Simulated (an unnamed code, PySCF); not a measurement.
Gas-phase reaction R1 + 2 R2 → P1, each structure at its B3LYP-D3(BJ)/def2-SVP stationary point, reached from a drawn start (curvature not checked).
R1, H6O6Si2 (SMILES O[Si](O)(O)[Si](O)(O)O) (charge 0, multiplicity 1):
```tsv
atom	x (Å)	y (Å)	z (Å)
O	-1.5559	1.7334	0.8983
Si	-1.1931	0.1310	0.6742
O	-1.0932	-0.6040	2.1573
O	-2.4201	-0.5756	-0.1888
Si	0.8173	-0.0891	-0.4646
O	1.8634	1.1458	-0.0430
O	1.5313	-1.5532	-0.0861
O	0.5594	-0.0289	-2.1157
H	-0.8547	2.2670	1.2924
H	-0.7660	-1.5122	2.1484
H	-2.4869	-0.3054	-1.1131
H	2.7305	0.8644	0.2749
H	1.7836	-2.0992	-0.8414
H	1.0844	0.6260	-2.5928
```
P1, F2H8O6Si2 (SMILES F.F.O[Si](O)(O)[Si](O)(O)O) (charge 0, multiplicity 1):
| atom | x (Å) | y (Å) | z (Å) |
|---|---|---|---|
| O | -1.2299 | 2.0275 | 1.0261 |
| Si | -0.7240 | 0.4686 | 0.8980 |
| O | -0.6933 | -0.2521 | 2.3870 |
| O | -1.7706 | -0.5101 | -0.0180 |
| Si | 1.3075 | 0.2838 | -0.2163 |
| O | 2.6173 | 1.2114 | 0.1867 |
| O | 1.7585 | -1.3015 | -0.1248 |
| O | 0.9589 | 0.7687 | -1.8082 |
| H | -2.0058 | 2.2010 | 1.5754 |
| H | -0.6437 | -1.2197 | 2.3515 |
| H | -1.8438 | -0.2261 | -0.9615 |
| H | 3.2371 | 0.8140 | 0.8107 |
| H | 1.0519 | -1.9373 | 0.0973 |
| H | 1.7117 | 0.9839 | -2.3769 |
| F | -0.5907 | -2.5747 | 0.6375 |
| H | -1.1972 | -1.9002 | 0.2666 |
| F | -1.4469 | 0.5011 | -2.4163 |
| H | -0.4971 | 0.6615 | -2.3147 |
R2: HF (SMILES F), charge 0, multiplicity 1.

P less R. No zero-point or thermal terms. One arrangement of each flexible species, with no search for the lowest. P1 is a hydrogen-bonded complex of R1 with two HF molecules, so the reaction energy is a binding energy. No counterpoise correction, so basis-set superposition error makes the binding look too strong, most of all for CCSD(T) in the small cc-pV(D+d)Z basis.

Cores are frozen in the correlated methods.

Run with the unnamed code with Gaussian orbitals; PySCF for the D3/D4 terms. All values are computed, each at the level named.

Total energies in hartree:

| structure | PBE/def2-TZVPP | B3LYP-D3(BJ)/def2-TZVPP | CCSD(T)/cc-pV(D+d)Z |
|---|---|---|---|
| R1 | -1033.725173 | -1034.560444 | -1032.242250 |
| P1 | -1234.559447 | -1235.594576 | -1232.758159 |
| R2 | -100.393476 | -100.492902 | -100.228130 |

### Question
Work out the reaction energy at each level in kJ/mol (1 hartree = 2625.49964 kJ/mol), and say how far PBE/def2-TZVPP lies from CCSD(T)/cc-pV(D+d)Z.

### Answer
- PBE/def2-TZVPP: (-1234.559447) − (-1033.725173) − 2 × (-100.393476) = -0.047322 hartree = -124.2 kJ/mol
- B3LYP-D3(BJ)/def2-TZVPP: (-1235.594576) − (-1034.560444) − 2 × (-100.492902) = -0.048328 hartree = -126.9 kJ/mol
- CCSD(T)/cc-pV(D+d)Z: (-1232.758159) − (-1032.242250) − 2 × (-100.228130) = -0.059649 hartree = -156.6 kJ/mol
PBE/def2-TZVPP less CCSD(T)/cc-pV(D+d)Z: 32.4 kJ/mol. CCSD(T)/cc-pV(D+d)Z is the level counted from, and no exact or measured value. Superposition error in its small basis can make up much of this difference, which therefore doesn't show that PBE binds too weakly.
